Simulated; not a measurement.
Task: Np22+, 71 electrons, occupied as [Xe] 4f14 5d3 (the NIST ground configuration). All-electron calculation, Dirac Kohn-Sham, BLYP, spin-unpolarised, spherical densities, finite nucleus; open shells fill j = l - 1/2 first; Fermi nuclear charge, rms radius 5.7436 fm. Program: a radial shooting solver on a logarithmic mesh with Libxc functionals. Some entries of the table are withheld. Estimate them.

| orbital | occ. | eigenvalue (eV) | <r^2> (bohr^2) |
|---|---|---|---|
| 1s1/2 | 2 | -119258.0 | (1) |
| 2s1/2 | 2 | -22783.00 | 0.003736 |
| 2p1/2 | 2 | -22020.55 | (2) |
| 2p3/2 | 4 | -17980.36 | (3) |
| 3s1/2 | 2 | -6146.540 | (4) |
| 3p1/2 | 2 | -5794.539 | 0.02164 |
| 3p3/2 | 4 | -4859.806 | 0.02773 |
| 3d3/2 | 4 | -4295.947 | 0.02077 |
| 3d5/2 | 6 | -4107.175 | 0.02239 |
| 4s1/2 | 2 | -1939.876 | 0.1111 |
| 4p1/2 | 2 | -1779.513 | 0.1105 |
| 4p3/2 | 4 | -1532.382 | 0.1371 |
| 4d3/2 | 4 | (5) | 0.1355 |
| 4d5/2 | 6 | (6) | 0.1438 |
| 4f5/2 | 6 | -891.5477 | 0.1342 |
| 4f7/2 | 8 | -879.3686 | 0.1380 |
| 5s1/2 | 2 | -786.9160 | 0.4403 |
| 5p1/2 | 2 | -721.1038 | 0.4663 |
| 5p3/2 | 4 | -653.0052 | 0.5578 |
| 5d3/2 | 3 | -551.2153 | 0.6326 |
| 5d5/2 | 0 | -539.3321 | 0.6614 |
| 6s1/2 | 0 | -424.0076 | 1.369 |
| 6p1/2 | 0 | -395.1452 | (7) |
| 6p3/2 | 0 | -369.1150 | (8) |

Result: 
(1) 1s1/2 <r^2> (bohr^2): 0.0002542
(2) 2p1/2 <r^2> (bohr^2): 0.002565
(3) 2p3/2 <r^2> (bohr^2): 0.003727
(4) 3s1/2 <r^2> (bohr^2): 0.02415
(5) 4d3/2 eigenvalue (eV): -1275.187
(6) 4d5/2 eigenvalue (eV): -1229.561
(7) 6p1/2 <r^2> (bohr^2): 1.479
(8) 6p3/2 <r^2> (bohr^2): 1.699

Cost: the run behind this took 0.17 s of wall time on one thread (processor not recorded).
